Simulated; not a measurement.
Species: K V. Configuration: [Ne] 3s1.75 3p3.25 (fractional occupations, a model configuration). Method: scalar-relativistic Kohn-Sham, OLYP, spin-polarised, spherical densities, finite nucleus; open shells are filled with parallel spins first; Fermi nuclear charge, rms radius 3.4349 fm; computed with a radial shooting solver on a logarithmic mesh with Libxc functionals.

Local quantities along the radius. ELF = 1/(1 + alpha^2) is the electron localisation function; alpha = (tau - tau_W)/tau_unif compares the Pauli kinetic energy density with that of the uniform gas (summed over spins); r v_xc is r times the local exchange-correlation potential of spin up (hartree bohr); s = |grad rho|/(2 (3 pi^2)^(1/3) rho^(4/3)) is the reduced gradient; 4 pi r^2 rho is in e/bohr. tau is taken from the large components.

r (bohr),ELF,alpha,r v_xc,s,4 pi r^2 rho
0.002645,1.000,0.01224,-0.05593,0.4479,0.3844
0.003362,1.000,0.01247,-0.06732,0.4370,0.6018
0.004274,1.000,0.01289,-0.08168,0.4303,0.9350
0.005434,1.000,0.01354,-0.09960,0.4273,1.439
0.006908,1.000,0.01449,-0.1217,0.4279,2.189
0.008781,1.000,0.01588,-0.1487,0.4322,3.280
0.01125,1.000,0.01799,-0.1824,0.4409,4.880
0.01431,1.000,0.02104,-0.2210,0.4541,6.993
0.01819,0.999,0.02575,-0.2658,0.4731,9.713
0.02312,0.999,0.03333,-0.3162,0.4997,12.97
0.02939,0.998,0.04634,-0.3707,0.5360,16.49
0.03736,0.995,0.07039,-0.4263,0.5852,19.70
0.0475,0.986,0.1191,-0.4776,0.6505,21.82
0.06038,0.951,0.2274,-0.5160,0.7317,22.10
0.07676,0.811,0.4834,-0.5302,0.8125,20.39
0.09758,0.483,1.035,-0.5137,0.8264,17.63
0.125,0.257,1.699,-0.5071,0.6485,15.74
0.159,0.309,1.496,-0.6121,0.3806,16.65
0.2021,0.579,0.8519,-0.7334,0.2930,19.93
0.2569,0.795,0.5070,-0.8427,0.3754,22.62
0.3266,0.859,0.4056,-0.9098,0.5436,21.28
0.4151,0.798,0.5034,-0.8771,0.7939,15.44
0.5278,0.400,1.224,-0.6896,1.073,8.648
0.6709,0.122,2.679,-0.5976,0.8184,5.025
0.8529,0.411,1.196,-0.8509,0.3392,4.882
1.084,0.844,0.4291,-0.9884,0.5043,5.160
1.378,0.885,0.3606,-1.000,0.9260,3.785
1.766,0.767,0.5514,-0.6655,1.727,1.631
2.245,0.387,1.259,-0.4631,3.374,0.4192
2.854,0.052,4.277,-0.6417,7.888,0.05958
3.629,0.002,24.71,-0.3134,24.32,0.003775

On this mesh the ELF has minima near r = 0.14, 0.67 bohr, which separate the shells, and maxima near 0.33 (0.86), 1.2 (0.89).

Cost: the calculation behind this took 0.1 s of wall time on one thread of Arm Neoverse V2. The host was shared with other jobs, which can slow a run.
